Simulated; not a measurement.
Question: The mean radii <r> (bohr) of the occupied orbitals of an atom or ion are listed with their occupations. Method: non-relativistic Kohn-Sham, PBE, spin-polarised, spherical densities, point nucleus; computed with a radial shooting solver on a logarithmic mesh with Libxc functionals.

| orbital | occ. | <r> |
|---|---|---|
| 1s up | 1 | 0.01574 |
| 1s down | 1 | 0.01574 |
| 2s up | 1 | 0.06503 |
| 2s down | 1 | 0.06500 |
| 2p up | 3 | 0.05477 |
| 2p down | 3 | 0.05476 |
| 3s up | 1 | 0.1514 |
| 3s down | 1 | 0.1516 |
| 3p up | 3 | 0.1421 |

Name the element and its charge. Open shells, if any, are filled with parallel spins first.

Answer: Z = 96, curium, charge +81: Cm81+ in [Ne] 3s2 3p3. The 1s radius gives Z: for a bare nucleus <r> = 1.5/Z, 0.01562 bohr for Z = 96, and screening makes it slightly larger (0.01574 here). The occupations add up to 15, and the charge is Z minus that.

Time and hardware: the calculation behind this needed 0.08 s on one thread (processor not recorded).
